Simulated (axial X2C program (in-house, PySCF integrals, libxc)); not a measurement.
ICmI⁺: the levels of the configuration f6 s1

Computed with an in-house all-electron X2C program for linear molecules (integrals from PySCF): two-component X2C with atomic mean-field Coulomb and Gaunt terms, basis I dyall-v3z, Cm dyall-v3z (cores contracted in-house). Orbitals come from Hartree–Fock averaged over the configuration Cm f6 s1; CI then distributes these electrons over the f, s shells of Cm.

I–Cm–I held linear, both bonds 2.788 Å (near the minimum of the configuration average).

Active spinors (ω > 0):

```tsv
shell	ω	ε (eV)	character
f	5/2	-14.23	100% Cm f
f	3/2	-14.06	99% Cm f
f	1/2	-13.82	90% Cm f, 8% I p
f	7/2	-12.97	100% Cm f
f	5/2	-12.82	100% Cm f
f	3/2	-12.58	98% Cm f
f	1/2	-12.42	95% Cm f
s	1/2	-9.06	48% Cm s, 47% Cm d
```

Lowest levels of this model:

```json
{"Ω": "7/2", "energy (cm⁻¹)": "0", "g∥": "13.62", "configuration": "100% f7"}
{"Ω": "5/2", "energy (cm⁻¹)": "481", "g∥": "9.72", "configuration": "100% f7"}
{"Ω": "3/2", "energy (cm⁻¹)": "854", "g∥": "5.83", "configuration": "100% f7"}
{"Ω": "1/2", "energy (cm⁻¹)": "1065", "g∥": "1.94", "configuration": "100% f7"}
```

g∥ is the magnitude of 2⟨Lz + ge Sz⟩ for the +Ω component.

Q: From Ω and g∥ of the lowest level, whose 2⟨Lz + ge Sz⟩ is positive, find ⟨Sz⟩ and ⟨Lz⟩ (ge = 2.0023).

A: Ω = ⟨Lz⟩ + ⟨Sz⟩ = 7/2 and ⟨Lz⟩ + ge⟨Sz⟩ = 6.810, so ⟨Sz⟩ = 3.30 and ⟨Lz⟩ = 0.20.

Occupations of the active spinors in the lowest level by ω, shell by shell in order of energy: -7/2: 0.00; -5/2: 0.93 0.07; -3/2: 0.88 0.12; -1/2: 0.83 0.17 0.00; 1/2: 0.58 0.42 0.00; 3/2: 0.40 0.60; 5/2: 0.24 0.76; 7/2: 1.00. The leading determinant has weight 0.18 among 789.

This point took 20 s on 1 thread of Arm Neoverse V2, on a shared host.

There is no dynamic correlation: spin–orbit spacings and, for f shells, spacings inside one term are the most reliable numbers, splittings between terms come out too wide, and energies between configurations are not reliable, so the lowest level need not be the ground state of the molecule. The lowest levels belong to f7, not to the averaged configuration, so orbitals and distance suit them less well. At most 4 roots were kept for each Ω > 0 (twice that for Ω = 0) within 2.2 eV of the lowest, so higher up levels can be missing between those listed; levels with Ω > 0 are doubly degenerate and listed once, Ω = 0 levels singly. The molecule was held linear; bending was not examined.
